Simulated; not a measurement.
`BN([SiH3])CC=C` + `Cl[SiH2][SeH]` → `B[Se][SiH2]Cl` + `C=CCN[SiH3]`  (ligand exchange at a B–N bond)

Gas-phase electronic energies from the program, PBE0-D4/def2-TZVP geometries. CCSD(T)/CBS is the MP2 limit (def2-TZVPP, def2-QZVPP) plus CCSD(T) − MP2 in def2-TZVPP, frozen cores. Functionals use def2-TZVPP. B3LYP here is the variant with VWN-RPA as its local correlation; programs differ in this. For Se outer-core shells are correlated without core-valence functions, which leaves a few kJ/mol of doubt a bond. Scalar relativity is left out up to krypton. Each species was taken in one conformer, which may not be the lowest.

`BN([SiH3])CC=C`:

```xyz
16

B     0.062    1.028   -2.074
N    -0.151    0.202   -0.968
Si    0.226   -1.514   -1.016
C    -0.659    0.731    0.300
C     0.333    0.584    1.409
C     0.107   -0.094    2.525
H     0.489    0.552   -3.087
H    -0.185    2.199   -1.989
H    -0.842   -2.242   -0.279
H     1.528   -1.814   -0.367
H     0.265   -1.941   -2.432
H    -0.896    1.788    0.147
H    -1.588    0.219    0.574
H     1.295    1.066    1.250
H     0.855   -0.172    3.305
H    -0.841   -0.593    2.700
```

`Cl[SiH2][SeH]`:

Cartesian coordinates in Å:
```
Cl -0.795 1.686 -1.430
Si 0.221 0.411 -0.189
Se -1.249 -1.230 0.362
H 1.391 -0.125 -0.921
H 0.667 1.172 1.000
H -0.235 -1.915 1.179
```

`B[Se][SiH2]Cl`:

Z-matrix (Å, degrees):
```
Si
Se 1 2.280
Cl 1 2.050 2 111.3
H 1 1.479 2 107.9 3 118.1
H 1 1.478 2 109.6 3 -119.5
B 2 1.913 1 97.3 3 83.9
H 6 1.191 2 116.3 1 -179.5
H 6 1.191 2 120.9 1 0.9
```

`C=CCN[SiH3]`:

Z-matrix (Å, degrees):
```
C
C 1 1.496
N 1 1.451 2 113.2
H 1 1.097 2 109.4 3 123.7
H 1 1.097 2 109.5 3 -120.3
C 2 1.325 1 124.2 3 -121.1
H 2 1.088 1 115.8 3 57.2
Si 3 1.717 1 123.8 2 -95.9
H 3 1.008 1 112.9 2 58.3
H 6 1.086 2 121.2 1 -1.1
H 6 1.084 2 121.9 1 179.2
H 8 1.495 3 115.4 1 65.3
H 8 1.485 3 107.4 1 -174.3
H 8 1.488 3 108.5 1 -54.2
```

```csv
level,ΔE (kcal/mol)
B3LYP,12.7
MP2/def2-QZVPP,13.0
```

What does CCSD(T)/CBS give? (Best estimate.)

The calculation gave: +13.0 kcal/mol. The listed levels differ from it by -0.3, 0.0 kcal/mol.

Largest T1 diagnostic among the species: 0.012.

The D4 term adds +1.1 kcal/mol with B3LYP and +0.6 kcal/mol with PBE0; it sums over pairs of atoms, weighted by their polarisabilities, and B3LYP, whose exchange is more repulsive, gets the larger term.

CCSD(T)/CBS has its own doubt, a few kJ/mol and more with outer-core shells, so smaller differences from it don't rank the levels.

Wall times of runs on species here (6 to 16 atoms): PBE0-D4/def2-TZVPP single point (4 runs), 2 to 4.2 s each; MP2/def2-QZVPP single point (4 runs), 18 to 49 s each; PBE0-D4/def2-TZVP relaxation (4 runs), 13 to 67 s each; PBE0-D4/def2-TZVP vibrational analysis (3 runs), 80 s to 4.2 min each; CCSD(T)/def2-TZVPP single point (4 runs), 35 s to 6.2 min each. They ran on 2 to 4 threads of AMD EPYC 9R45 or Arm Neoverse V1 (where recorded). Some hosts were shared with other jobs. The program was a development build.
